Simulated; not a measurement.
Values are calculated unless marked as measured or tabulated.
Species: K. Configuration: [Ne] 3p6 4s1 5s2 (not the ground configuration). Code: a radial shooting solver on a logarithmic mesh with Libxc functionals. Model: non-relativistic Kohn-Sham, r2SCAN, spin-unpolarised, spherical densities, point nucleus; meta-GGA in the generalised Kohn-Sham scheme.

Radial electron density D(r) = 4 pi r^2 rho(r):

r (bohr),D(r) (e/bohr)
0.00977,3.730
0.01128,4.698
0.01314,5.936
0.01517,7.331
0.01752,8.947
0.02023,10.77
0.02337,12.77
0.02699,14.87
0.03117,16.96
0.03628,19.00
0.0419,20.59
0.04839,21.67
0.05589,22.08
0.06455,21.75
0.07454,20.74
0.08609,19.24
0.1002,17.55
0.1157,16.33
0.1337,15.92
0.1544,16.56
0.1783,18.15
0.2059,20.21
0.2378,21.97
0.2768,22.60
0.3197,21.47
0.3692,18.64
0.4264,14.68
0.4924,10.54
0.5687,7.221
0.6568,5.321
0.7646,4.828
0.883,5.191
1.02,5.584
1.178,5.443
1.36,4.650
1.571,3.464
1.814,2.292
2.112,1.394
2.439,0.9185
2.817,0.6709
3.253,0.4902
3.757,0.3185
4.339,0.2019
5.011,0.1886
5.833,0.2653
6.737,0.3480
7.78,0.3640
8.985,0.2936
10.38,0.1785
11.98,0.07984
13.84,0.02575
16.11,0.005402
18.61,0.0008640

D(r) has 4 maxima, at r = 0.0563, 0.272, 1.06, 7.42 bohr, and minima at 0.132, 0.752, 4.74 bohr, inside which lie 2.16, 10.43, 17.05 electrons.

Time and hardware: the run behind this took 0.16 s of wall time on one thread (processor not recorded).
